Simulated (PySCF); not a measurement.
A side-by-side comparison of computed properties.

First species: C2H9PSi.
Geometry (GFN2-xTB, Å), atoms numbered from 1 in this order:
```
atom  x, y, z in Å
C1    -1.9807    0.2492   -0.4787
C2    -0.5428    0.7151   -0.2969
Si3    0.6513   -0.7150    0.0932
P4     2.7224    0.1473    0.0796
H5    -2.6370    1.0876   -0.7062
H6    -2.0481   -0.4672   -1.2936
H7    -2.3464   -0.2336    0.4242
H8    -0.5050    1.4595    0.5014
H9    -0.2121    1.2237   -1.2051
H10    0.2869   -1.3465    1.3715
H11    0.6043   -1.7446   -0.9526
H12    3.3367   -1.0188    0.4935
H13    2.6661    0.6437    1.3683
```

Second species: C2H9NOSi2.
InChI=1S/C2H9NOSi2/c1-4-2-6-3-5-1/h3H,1-2,5-6H2

Levels: CAM-B3LYP/def2-SVPD for dipole moment, HOMO energy, LUMO energy, HOMO–LUMO gap, static isotropic polarisability and electronic spatial extent ⟨r²⟩ about the centre of nuclear charge; TDDFT CAM-B3LYP/def2-SVPD for lowest singlet excitation; TDA CAM-B3LYP/def2-SVPD for lowest triplet excitation (Tamm–Dancoff); GFN2-xTB for rotational constant A and rotational constant C. Geometries: GFN2-xTB. Each species is one conformer at its optimised geometry, gas phase, non-relativistic unless stated; the electronic structure was computed with PySCF and density fitting.

The conformers computed, where there is a choice (atom-mapped SMILES and torsion angles):
- `[CH3:1][CH2:2][SiH2:3][PH2:4]`: C1–C2–Si3–P4 173°, H–P4–Si3–C2 175°, H–P4–Si3–C2 82°

```csv
property,column X,column Y
dipole moment,0.94 D,1.34 D
HOMO energy,-8.62 eV,-8.03 eV
LUMO energy,1.06 eV,0.86 eV
HOMO–LUMO gap,9.68 eV,8.89 eV
lowest singlet excitation,6.59 eV,5.86 eV
lowest triplet excitation (Tamm–Dancoff),5.78 eV,5.47 eV
static isotropic polarisability,80.1 au,83.4 au
electronic spatial extent ⟨r²⟩ about the centre of nuclear charge,770 bohr²,876 bohr²
rotational constant A,12.297 GHz,3.066 GHz
rotational constant C,1.625 GHz,1.447 GHz
```

Which column belongs to which species?

Column X is the first species and column Y the second. The first has 13 atoms and 50 electrons, the second 15 and 64.

How does each property change from the first species to the second?

dipole moment +0.40 D; HOMO energy +0.59 eV; LUMO energy -0.20 eV; HOMO–LUMO gap -0.79 eV; lowest singlet excitation -0.73 eV; lowest triplet excitation (Tamm–Dancoff) -0.31 eV; static isotropic polarisability +3.3 au; electronic spatial extent ⟨r²⟩ about the centre of nuclear charge +106 bohr²; rotational constant A -9.231 GHz; rotational constant C -0.178 GHz.

On the first: In wavenumbers S1 is 53100 cm⁻¹ (1 eV = 8065.54 cm⁻¹). The dipole equals about 3.1 × 10⁻³⁰ C·m (1 D = 3.33564 × 10⁻³⁰ C·m).

On the second: In atomic units the dipole is 0.53 e·bohr (1 au = 2.5417 D). The principal polarisabilities are 73.5, 83.3 and 93.5 au; their mean is the isotropic value.

Time and hardware: of two timed runs behind this (TDDFT CAM-B3LYP/def2-SVPD; inputs of 13 to 15 atoms), the shorter needed 18 s of wall time and the longer 66 s, on one thread of Arm Neoverse N1 (where recorded). Some hosts were shared, so the times are rough.
